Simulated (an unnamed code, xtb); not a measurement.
One start, two levels: H11Si5 (intended: SMILES [SiH2][Si]([SiH3])([SiH3])[SiH3]), torsions set: Si3-Si2-Si4-H11 = 0 deg, Si3-Si2-Si5-H14 = 0 deg.

```xyz
16

Si     1.0067     0.5653     2.2219
Si     0.0830     0.0600     0.1717
Si    -2.2672    -0.0710     0.1017
Si     0.9345    -2.0060    -0.5209
Si     0.7610     1.7128    -1.3498
H      0.4639     1.6702     3.0239
H      1.2978    -0.4798     3.2072
H     -2.8651     1.1802     0.5743
H     -2.8297    -0.3294    -1.2269
H     -2.7639    -1.1309     0.9824
H     -0.1316    -2.9514    -0.8538
H      1.7809    -1.8965    -1.7086
H      1.7474    -2.6443     0.5154
H     -0.3618     2.3440    -2.0455
H      1.5028     2.7943    -0.6987
H      1.6415     1.1823    -2.3936
```
Charge 0, spin multiplicity 2.

With GFN2-xTB (xtb 6.7.1) the first stationary point (minimum) lies 0.50 kcal/mol below the start; the intended bonds are there; point group Cs.

Task: What does PBE0/def2-TZVP, unrestricted (unnamed code) give from the same start?

Result: The same connectivity: the first stationary point (minimum) lies 5.26 kcal/mol below the start; the intended bonds are there; point group Cs.
Bond lengths (Å): Si1–Si2 2.322, Si1–H6 1.490, Si1–H7 1.490, Si2–Si3 2.346, Si2–Si4 2.342, Si2–Si5 2.341, Si3–H8 1.488, Si3–H9 1.489, Si3–H10 1.488, Si4–H11 1.488, Si4–H12 1.487, Si4–H13 1.488, Si5–H14 1.488, Si5–H15 1.488 (the first ones only); angles (°): Si2–Si1–H6 114.2, Si2–Si1–H7 114.2, H6–Si1–H7 109.6, Si1–Si2–Si3 110.0, Si1–Si2–Si4 108.7, Si1–Si2–Si5 108.7, Si3–Si2–Si4 109.8, Si3–Si2–Si5 109.8, Si4–Si2–Si5 109.8, Si2–Si3–H8 109.9, Si2–Si3–H9 110.8, Si2–Si3–H10 109.9, H8–Si3–H9 108.7, H8–Si3–H10 108.8 (the first ones only). GFN2-xTB: This xTB method has no spin polarisation; the multiplicity only sets the occupations.
PBE0: <S²> = 0.75. Bonds are judged by distance (1.2 times the sum of covalent radii, 1.32 for bridging hydrogen, 1.5 where pieces are held stiffly; atoms across a flat four-ring of two O, N, S or halogen bridges, and doubly bridged s-block atoms, are not joined).
